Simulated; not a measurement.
BeF2, triplet, at a GFN2-xTB geometry (such geometries of metal compounds can be far from the true shape) (a higher spin typed on purpose: for a closed-shell molecule this is an excited state).

Input for the program:
Input:
```yaml
crystal:
  periodic: [false, false, false]
  atoms:
    - {symbol: Be, position_ang: [-0.33931682, 0.41164761, -0.78551009]}
    - {symbol: F, position_ang: [1.03583286, -0.10883487, -0.24941508]}
    - {symbol: F, position_ang: [-0.88502539, -0.07411962, 0.59853068]}
basis:
  gaussian:
    orbitals: def2-SVPD
hamiltonian:
  xc: {name: wB97X-V}
magnetization: {spin_polarized: true, initial_magnetization: 2}
accuracy: high
```

Question: Estimate the number of basis functions that WB97X-V/def2-SVPD returns for this input.

Answer: 58

Question: Estimate the total energy that WB97X-V/def2-SVPD returns for this input.

Answer: -214.1090 Eh

Question: Predict the <S^2> from WB97X-V/def2-SVPD.

Answer: 2.006
